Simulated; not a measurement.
CH4FInSe, SMILES `C[Se][InH][F]` at its PBE0-D4/def2-TZVP geometry, where that method's forces vanish. Total charge 0; spin multiplicity 1. In takes the def2 core potential.

```xyz
8

C     1.2582   -0.6588   -0.3762
Se   -0.5812   -1.1763   -0.8440
In   -1.7452    0.6477    0.3391
F    -0.3489    1.7481    1.1797
H     1.7072   -1.4866    0.1678
H     1.7977   -0.4788   -1.3032
H     1.2523    0.2386    0.2382
H    -3.3402    1.1661    0.5985
```

Q: What forces (eV/Å) does B3LYP-D4/def2-TZVPP give on these atoms? (Best estimate.)

A: Computed: 
```
C1   0.348  0.096  0.088
Se2 -0.186 -0.260 -0.190
In3 -0.308 -0.010 -0.026
F4   0.208  0.171  0.130
H5  -0.011  0.063 -0.036
H6  -0.018 -0.010  0.070
H7   0.027 -0.079 -0.053
H8  -0.059  0.031  0.018
```

B3LYP here is the variant with VWN-RPA as its local correlation; programs differ in this.

Wall times of runs on this molecule (8 atoms): PBE0-D4/def2-TZVPP single point, 3 s; PBE0-D4/def2-TZVP relaxation, 2.2 min. They ran on 4 threads of Arm Neoverse V1. The hosts were shared, so the times are rough. The program was a development build.
